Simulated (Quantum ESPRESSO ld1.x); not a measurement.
Results of a calculation; reference values are marked as such.
Q: Rn3+, 83 electrons, occupied as [Xe] 4f14 5d10 6p3 5f2 (not the ground configuration). Level of theory: scalar-relativistic Kohn-Sham, LDA (Slater exchange, Perdew-Wang correlation), spin-polarised, spherical densities, point nucleus; open shells are filled with parallel spins first (ld1.x of Quantum ESPRESSO 7.5). Some entries of the table are withheld. Estimate them.

| orbital | occ. | eigenvalue (hartree) | r(max) (bohr) |
|---|---|---|---|
| 1s up | 1 | -3623.9916 | 0.0091 |
| 1s down | 1 | -3623.9882 | 0.0091 |
| 2s up | 1 | -661.0306 | 0.054 |
| 2s down | 1 | -661.0289 | 0.054 |
| 2p up | 3 | -560.7063 | 0.045 |
| 2p down | 3 | -560.7039 | 0.045 |
| 3s up | 1 | -163.0830 | 0.150 |
| 3s down | 1 | -163.0788 | 0.150 |
| 3p up | 3 | -134.7310 | 0.152 |
| 3p down | 3 | -134.7267 | 0.152 |
| 3d up | 5 | -107.5869 | 0.124 |
| 3d down | 5 | -107.5831 | 0.124 |
| 4s up | 1 | -39.8359 | 0.337 |
| 4s down | 1 | -39.8310 | 0.337 |
| 4p up | 3 | -30.5547 | 0.357 |
| 4p down | 3 | -30.5496 | 0.357 |
| 4d up | 5 | -20.3746 | 0.363 |
| 4d down | 5 | -20.3691 | 0.363 |
| 4f up | 7 | -9.2701 | 0.319 |
| 4f down | 7 | -9.2637 | 0.319 |
| 5s up | 1 | -8.6988 | 0.716 |
| 5s down | 1 | -8.6817 | 0.716 |
| 5p up | 3 | -5.9770 | 0.801 |
| 5p down | 3 | -5.9542 | 0.801 |
| 5d up | 5 | -2.9768 | 0.932 |
| 5d down | 5 | -2.9352 | 0.932 |
| 6s up | 0 | -2.0163 | 1.61 |
| 6s down | 0 | -1.8968 | 1.59 |
| 6p up | 3 | -1.3987 | 1.91 |
| 6p down | 0 | -1.2680 | 1.90 |
| 6d up | 0 | -0.7631 | (1) |
| 6d down | 0 | -0.6624 | (2) |
| 5f up | 2 | -0.6557 | 1.70 |
| 7p up | 0 | -0.5505 | 4.19 |
| 5f down | 0 | -0.5499 | 1.61 |
| 7p down | 0 | -0.5109 | 4.40 |
| 6f up | 0 | -0.3078 | 5.37 |
| 6f down | 0 | -0.2881 | 5.82 |

A: 
(1) 6d up r(max) (bohr): 2.64
(2) 6d down r(max) (bohr): 2.74

The run behind this took 1.3 s of wall time on one thread (processor not recorded).
